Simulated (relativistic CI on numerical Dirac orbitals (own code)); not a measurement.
Inner-shell lines of Rb⁺

Computed by Dirac-Coulomb-Breit CI, separate exchange-only KLI orbitals for each configuration, QED by a radiative potential, valence Slater integrals scaled by 0.9 (own radial code, finite nucleus).

Configuration list (outside the closed core [Ar] 4s2 4p6): 3d10, 3d9 4f, 3d9 5p, 3d9 5f. Levels of other configurations are missing.

The table holds the strongest lines. The upper levels have an inner-shell vacancy. Auger decay, open to those above the ionisation limit, is not computed, and radiative decays to configurations outside the model are missing too. Absolute energies can be off by a few tenths of a per cent, so close lines can change order. LS names give the leading component, which can be well under half, for lower levels too. Brackets number the levels in order of energy.

```json
{"λ (Å)": "107.956", "Upper": "3d9 5p 1P°_1 [5]", "Lower": "3d10 1S_0 [1]", "A (s⁻¹)": "2.58e+09", "gA (s⁻¹)": "7.73e+09"}
{"λ (Å)": "106.661", "Upper": "3d9 5p 3P°_1 [10]", "Lower": "3d10 1S_0 [1]", "A (s⁻¹)": "1.98e+09", "gA (s⁻¹)": "5.95e+09"}
{"λ (Å)": "106.577", "Upper": "3d9 5p 3D°_1 [12]", "Lower": "3d10 1S_0 [1]", "A (s⁻¹)": "6.19e+07", "gA (s⁻¹)": "1.86e+08"}
{"λ (Å)": "104.177", "Upper": "3d9 4f 3P°_1 [15]", "Lower": "3d10 1S_0 [1]", "A (s⁻¹)": "1.15e+08", "gA (s⁻¹)": "3.45e+08"}
{"λ (Å)": "104.174", "Upper": "3d9 4f 3D°_1 [18]", "Lower": "3d10 1S_0 [1]", "A (s⁻¹)": "1.45e+08", "gA (s⁻¹)": "4.34e+08"}
{"λ (Å)": "103.112", "Upper": "3d9 5f 3P°_1 [27]", "Lower": "3d10 1S_0 [1]", "A (s⁻¹)": "8.94e+07", "gA (s⁻¹)": "2.68e+08"}
{"λ (Å)": "103.11", "Upper": "3d9 5f 3D°_1 [31]", "Lower": "3d10 1S_0 [1]", "A (s⁻¹)": "1.55e+08", "gA (s⁻¹)": "4.64e+08"}
{"λ (Å)": "102.899", "Upper": "3d9 4f 3D°_1 [39]", "Lower": "3d10 1S_0 [1]", "A (s⁻¹)": "1.70e+08", "gA (s⁻¹)": "5.11e+08"}
{"λ (Å)": "101.86", "Upper": "3d9 5f 3D°_1 [47]", "Lower": "3d10 1S_0 [1]", "A (s⁻¹)": "1.61e+08", "gA (s⁻¹)": "4.82e+08"}
```

The run behind this took 0.22 s on one thread (processor not recorded).
